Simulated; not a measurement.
```yaml
crystal:
  periodic: [false, false, false]
  atoms:
    - {symbol: Si, position_ang: [-0.850819, 1.172208, 0.163221]}
    - {symbol: C, position_ang: [-0.052129, -0.438134, 0.676844]}
    - {symbol: Al, position_ang: [1.246232, -1.112348, -0.589131]}
    - {symbol: Cl, position_ang: [0.540439, -2.212019, -2.234703]}
    - {symbol: H, position_ang: [-1.619534, 0.984985, -1.096479]}
    - {symbol: H, position_ang: [-1.772001, 1.700357, 1.205662]}
    - {symbol: H, position_ang: [0.195663, 2.202926, -0.090157]}
    - {symbol: H, position_ang: [0.439284, -0.285583, 1.644543]}
    - {symbol: H, position_ang: [-0.846666, -1.180900, 0.809387]}
    - {symbol: H, position_ang: [2.802629, -0.882692, -0.486284]}
basis:
  gaussian: {orbitals: def2-mTZVPP}
magnetization: {spin_polarized: true, initial_magnetization: 2}
hamiltonian: {xc: {name: wB97X-D}}
scf: {lower_state_search: full}
output: {forces: true}
```

```sh
$ dft run in.yaml --threads 2 --pin off --events-out ev --progress --plain --max-ram 4352MiB
```

It prints (some lines left out):

```
Error: YAML parse error: error: line 17 column 19: hamiltonian.xc: no functional is named "wB97X-D"; the names, which are not case-sensitive, are SVWN5, SPW92, PBE, PBE0, PBEsol, revPBE, revPBE0, RPBE, rPW86-PBE, HSE06, wPBEh, LC-wPBE, HISS, HF, BLYP, B3LYP, B3LYP5, BHLYP, CAM-B3LYP, r2SCAN, r2SCANh, r2SCAN0, r2SCAN50, B97, wB97, wB97X, wB97X-V, B97M-V, wB97M-V, B2PLYP, B2GP-PLYP, PBE0-DH, PBE-QIDH
15 |   gaussian: {orbitals: def2-mTZVPP}
16 | magnetization: {spin_polarized: true, initial_magnetization: 2}
17 | hamiltonian: {xc: {name: wB97X-D}}
18 | scf: {lower_state_search: full}
19 | output: {forces: true}
```

In this input the method's name isn't one that the program takes here. The program refused the input.
